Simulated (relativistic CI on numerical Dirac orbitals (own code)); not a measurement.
These numbers are calculated, not measured: Dirac-Coulomb-Breit CI, separate exchange-only KLI orbitals for each configuration, model QED (radiative potential, 1s self-energy scaled to tabulated hydrogen-like ionisation energies up to Z = 110 and extrapolated), unscaled Slater integrals (own radial code, finite nucleus).

CI space (outside the closed core [Kr] 4d10): 4f¹⁴5s²5p⁵, 4f¹⁴5s²5p⁴5d, 4f¹⁴5s5p⁶, 4f¹⁴5s²5p⁴5f, 4f¹⁴5s5p⁵5d, 4f¹⁴5s²5p⁴5g, 4f¹⁴5s5p⁵5f, 4f¹⁴5s²5p³5d5f, 4f¹⁴5s5p⁵5g, 4f¹⁴5s²5p⁴6s, 4f¹³5s²5p⁶, 4f¹⁴5s5p⁴5d², 4f¹⁴5p⁶5d, 4f¹⁴5s²5p⁴6p, 4f¹⁴5p⁶5f, 4f¹⁴5s²5p³5f6s, 4f¹⁴5s5p⁴5d6s, 4f¹⁴5p⁶6s, 4f¹⁴5s²5p⁴6d, 4f¹⁴5s5p⁵6s, 4f¹³5s²5p⁵5d, 4f¹⁴5s²5p³5f5g, 4f¹⁴5s5p⁴5d5g, 4f¹⁴5p⁶5g, 4f¹⁴5p⁵5d², 4f¹⁴5p⁴5d³, 4f¹⁴5p⁴5d²5f, 4f¹⁴5p⁴5d²5g, 4f¹⁴5s²5p³5d6s, 4f¹⁴5s²5p²5d²6s, 4f¹⁴5s²5p²5d5f6s, 4f¹⁴5s5p³5d²6s, 4f¹⁴5s²5p²5d5g6s, 4f¹⁴5s5p³5d5f6s, 4f¹⁴5s²5p³6s², 4f¹⁴5s²5p²5d6s², 4f¹⁴5s²5p²5f6s², 4f¹⁴5s5p³5d6s², 4f¹⁴5s²5p²5g6s², 4f¹⁴5s5p³5f6s². Double excitations out of closed p, d and f shells are left out; levels of such configurations are missing from the list, as are those of other unlisted configurations, and high levels can miss mixing partners. These lack a partner that the ground configuration has and come out too high: 4f¹⁴5s²5p⁴6s, 4f¹³5s²5p⁶, 4f¹⁴5s²5p⁴6p, 4f¹⁴5s²5p⁴6d, 4f¹³5s²5p⁵5d.

At this charge energies of transitions that change n are usually good to better than 1 %, and those within a shell (Δn = 0) to a few per cent.

Outline of the computed level scheme of Cn XLVI. Lowest level of each configuration: 4f¹⁴5s²5p⁵ ²P°3/2 at 0.000 eV; 4f¹⁴5s²5p⁴5d ⁴D3/2 at 161.980 eV; 4f¹⁴5s5p⁶ ²S1/2 at 379.352 eV; 4f¹⁴5s²5p⁴5f ²F°5/2 at 422.089 eV; 4f¹⁴5s²5p⁴6s ⁴P5/2 at 525.381 eV; 4f¹⁴5s5p⁵5d ⁴P°1/2 at 540.742 eV.

Some strong electric-dipole decays among the lowest 45 levels: 4f¹⁴5s²5p⁴5d ²S1/2 → 4f¹⁴5s²5p⁵ ²P°3/2 (1.2e+13 s⁻¹); 4f¹⁴5s²5p⁴5d ²D5/2 → 4f¹⁴5s²5p⁵ ²P°3/2 (9.0e+12 s⁻¹); 4f¹⁴5s²5p⁴5d ²P3/2 → 4f¹⁴5s²5p⁵ ²P°3/2 (8.7e+12 s⁻¹); 4f¹⁴5s²5p⁴6s ²P3/2 → 4f¹⁴5s²5p⁵ ²P°3/2 (8.5e+12 s⁻¹); 4f¹⁴5s²5p⁴6s ²S1/2 → 4f¹⁴5s²5p⁵ ²P°3/2 (4.5e+12 s⁻¹); 4f¹⁴5s5p⁶ ²S1/2 → 4f¹⁴5s²5p⁵ ²P°3/2 (4.2e+12 s⁻¹); 4f¹⁴5s²5p⁴5d ²P1/2 → 4f¹⁴5s²5p⁵ ²P°1/2 (3.2e+12 s⁻¹); 4f¹⁴5s²5p⁴5d ²D3/2 → 4f¹⁴5s²5p⁵ ²P°1/2 (2.4e+12 s⁻¹).

LS names give the leading component of a level, which can be under half, so a name can repeat, a term be missing and a line seem to break the LS rules.

Cost: the run behind this took 12 s (wall time) on one thread of Arm Neoverse V2. The host was shared with other jobs.
